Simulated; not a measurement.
Species: Br+. Configuration: [Ar] 3d9.75 4s2 4p4 4d0.25 (fractional occupations, a model configuration). Method: scalar-relativistic Kohn-Sham, revPBE, spin-polarised, spherical densities, point nucleus; open shells are filled with parallel spins first; computed with a radial shooting solver on a logarithmic mesh with Libxc functionals.

Local quantities along the radius. ELF = 1/(1 + alpha^2) is the electron localisation function; alpha = (tau - tau_W)/tau_unif compares the Pauli kinetic energy density with that of the uniform gas (summed over spins). tau is taken from the large components.

r (bohr),ELF,alpha
0.003549,1.000,0.02131
0.004809,0.999,0.02367
0.006518,0.999,0.02766
0.008763,0.999,0.03425
0.01188,0.998,0.04637
0.0161,0.995,0.07004
0.02181,0.985,0.1218
0.02933,0.943,0.2449
0.03975,0.751,0.5765
0.05387,0.389,1.254
0.07301,0.314,1.478
0.09815,0.571,0.8664
0.133,0.780,0.5306
0.1803,0.696,0.6617
0.2443,0.295,1.544
0.3285,0.367,1.313
0.4452,0.729,0.6101
0.6034,0.754,0.5717
0.8177,0.439,1.130
1.099,0.200,1.999
1.49,0.623,0.7783
2.019,0.802,0.4967
2.737,0.537,0.9289
3.68,0.073,3.562
4.987,0.006,12.57
6.758,0.003,19.74
9.159,0.000,46.62
12.31,0.000,220.4

On this mesh the ELF has minima near r = 0.063, 0.28, 1.1 bohr, which separate the shells, and maxima near 0.15 (0.78), 0.52 (0.78), 2.0 (0.80).

Cost: the run behind this took 0.25 s on one thread (processor not recorded).
